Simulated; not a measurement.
Start from `CC(N)=[Se]` and change one atom or group to get `C[C]([GeH3])=[Se]`.

PBE0-D4/def2-TZVP geometries, multiplicity 1. Each molecule was computed in one conformer, which needn't be the lowest.

Scalar relativity is left out up to krypton. Spin–orbit coupling is left out; it splits and shifts lone-pair levels of the heavy atoms by tenths of an eV.

| property | `CC(N)=[Se]` |
| --- | --- |
| HOMO–LUMO gap (ωB97M-V/def2-TZVPP) / eV | 8.83 |
| ideal-gas entropy at 298 K and 1 bar (rigid rotor, harmonic PBE0-D4/def2-TZVP) / J/(mol·K) | 322 |
| size of the dipole moment (PBE/def2-TZVPP) / D | 4.65 |
| HOMO–LUMO gap (PBE0/def2-TZVPP) / eV | 4.63 |
| HOMO–LUMO gap (B3LYP/def2-TZVPP) / eV | 4.19 |
| HOMO energy (PBE0/def2-TZVPP) / eV | -5.72 |

(1) What does the change do to each property? (Best estimate.)

Results:

(1) Computed: 
| property | `C[C]([GeH3])=[Se]` | shift |
| --- | --- | --- |
| HOMO–LUMO gap (ωB97M-V/def2-TZVPP) / eV | 7.72 | -1.11 |
| ideal-gas entropy at 298 K and 1 bar (rigid rotor, harmonic PBE0-D4/def2-TZVP) / J/(mol·K) | 360 | 38 |
| size of the dipole moment (PBE/def2-TZVPP) / D | 1.99 | -2.66 |
| HOMO–LUMO gap (PBE0/def2-TZVPP) / eV | 3.52 | -1.11 |
| HOMO–LUMO gap (B3LYP/def2-TZVPP) / eV | 3.12 | -1.07 |
| HOMO energy (PBE0/def2-TZVPP) / eV | -6.09 | -0.37 |

With PBE0 the HOMO falls by 0.37 eV and the LUMO falls by 1.48 eV, so the gap narrows by about 1.11 eV. PBE moves the HOMO by -0.37 eV and ωB97M-V by -0.37 eV. The zero-point energy changes by -12.5 kJ/mol with +3 modes. Dipoles are sizes alone; their direction can turn. Modes under 60 cm⁻¹, often nearly free rotors, make the harmonic entropy too high.

Positive LUMOs are unbound, so they and the gaps depend on the basis.

B3LYP here is the variant with VWN-RPA as its local correlation; programs differ in this.

Wall-clock times of runs on species here (9 to 10 atoms): PBE0-D4/def2-TZVPP single point (2 runs), 3.3 to 6.5 s each on 2 to 4 threads; B97M-V/def2-TZVPP single point (2 runs), 9 to 15 s each on 2 to 4 threads; PBE0-D4/def2-TZVP relaxation (2 runs), 35 to 63 s each on 2 to 4 threads, plus one NVIDIA H100 GPU for one of the runs; PBE0-D4/def2-TZVP vibrational analysis (2 runs), 91 s to 1.8 min each on 2 to 4 threads, plus one NVIDIA H100 GPU for one of the runs. They ran on AMD EPYC 7R13 or Arm Neoverse V1. The hosts and some GPUs were shared with other jobs. The program was a development build.
